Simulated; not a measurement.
Fe(PH3)2(CO)3 (C₃H₆FeO₃P₂). The state is a singlet with charge 0. Geometry r2SCAN-D4/def2-SVP, that of the neutral singlet.

```
atom   x (Å)   y (Å)   z (Å)
 Fe1   0.000  -0.003  -0.002
  P2  -1.251  -0.333   1.742
  H3  -2.111  -1.466   1.788
  H4  -2.210   0.650   2.114
  H5  -0.645  -0.501   3.019
  P6   1.258   0.336  -1.740
  H7   1.017   1.465  -2.571
  H8   1.320  -0.648  -2.766
  H9   2.658   0.521  -1.568
 C10  -1.429  -0.053  -1.040
 O11  -2.369  -0.084  -1.722
 C12   0.882  -1.494   0.349
 O13   1.460  -2.475   0.583
 C14   0.537   1.535   0.682
 O15   0.884   2.549   1.131
```

Problem. Estimate the orbital energies around the gap (eV) with PBE-D4/def2-TZVP, r2SCAN-D4/def2-TZVP, PBE0-D4/def2-TZVP.

Solution. 
```csv
orbital,PBE-D4/def2-TZVP,r2SCAN-D4/def2-TZVP,PBE0-D4/def2-TZVP
HOMO−5,-9.23,-9.47,-10.32
HOMO−4,-8.16,-8.46,-9.32
HOMO−3,-6.26,-6.48,-7.65
HOMO−2,-6.25,-6.47,-7.65
HOMO−1,-5.16,-5.31,-6.23
HOMO,-5.15,-5.29,-6.22
LUMO,-2.19,-1.94,-0.84
LUMO+1,-1.37,-1.20,-0.40
LUMO+2,-1.34,-1.19,-0.40
LUMO+3,-1.34,-1.08,-0.38
LUMO+4,-0.91,-0.70,0.13
LUMO+5,-0.76,-0.53,0.24
β HOMO,-5.15,-5.29,-6.22
β LUMO,-2.19,-1.94,-0.84
```

Wall-clock times with 15 atoms in the input: PBE-D4/def2-TZVP single point, 21 s; r2SCAN-D4/def2-TZVP single point, 43 s; PBE0-D4/def2-TZVP single point, 60 s. They ran on 4 threads of Arm Neoverse N1. Each time covers all that its run computed. The hosts were shared, so the times are rough. The program was a development build.
